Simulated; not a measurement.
Consider the substitution at a C–In bond: `[CH3][In]([CH3])[CH3]` + `SSS` → `CSSS` + `[CH3][InH][CH3]`.

Calculated with an electronic-structure code (gas phase, PBE0-D4/def2-TZVP geometries, no zero-point term in ΔE). CCSD(T)/CBS is the MP2 limit (def2-TZVPP, def2-QZVPP) plus CCSD(T) − MP2 in def2-TZVPP, frozen cores. DFT in def2-TZVPP. def2 core potentials past Kr. For In outer-core shells are correlated without core-valence functions, which leaves a few kJ/mol of doubt a bond. One conformer a species, not always the lowest.

```
             level  ΔE (kJ/mol)  difference from CCSD(T)/CBS
       LDA (SPW92)          7.7                        -12.2
           BLYP-D4         11.7                         -8.2
        r2SCAN0-D4         11.6                         -8.3
      CAM-B3LYP-D4         12.3                         -7.6
           ωB97X-V         11.8                         -8.1
            B2PLYP         16.9                         -3.0
            revPBE         15.2                         -4.7
         CAM-B3LYP         14.1                         -5.8
           LC-ωPBE         13.7                         -6.2
       HF/def2-SVP         11.3                         -8.6
  CCSD(T)/def2-SVP         15.1                         -4.8
    MP2/def2-TZVPP         21.4                          1.5
SCS-MP2/def2-TZVPP         19.4                         -0.5
    MP2/def2-QZVPP         21.6                          1.7
      HF/CBS(def2)         10.8                         -9.1
     MP2/CBS(def2)         21.3                          1.4
       CCSD(T)/CBS         19.9                            0
```

Largest T1 diagnostic among the species: 0.014.

In def2-TZVPP, CCSD(T) changes the Hartree–Fock value by +9.9 kJ/mol (the triples alone add −0.3 kJ/mol) and MP2 changes it by +11.3 kJ/mol. Leaving LDA and LC-ωPBE aside and taking each functional with its dispersion term where it has one, the values, not all of them listed here, spread over 13.1 kJ/mol, from B97M-V to B2PLYP. LDA lies −5.6 kJ/mol from PBE without D4.

CCSD(T)/CBS has its own doubt, a few kJ/mol and more with outer-core shells, so smaller differences from it don't rank the levels.

Wall-clock times of runs on species here (5 to 13 atoms): BLYP-D4/def2-TZVPP single point (4 runs), 1.1 to 3.9 s each; CCSD(T)/def2-SVP single point (4 runs), 0.65 to 13 s each; B3LYP-D4/def2-TZVPP single point (4 runs), 2.1 to 8.5 s each; wB97X-V/def2-TZVPP single point (4 runs), 4.4 to 13 s each; PBE0-D4/def2-TZVP relaxation (4 runs), 9.5 to 42 s each; PBE0-D4/def2-TZVP vibrational analysis (4 runs), 34 s to 6 min each. They ran on 2 to 4 threads of Arm Neoverse V1 or Arm Neoverse V2 (where recorded). Some hosts were shared, so the times are rough. The program was a development build.
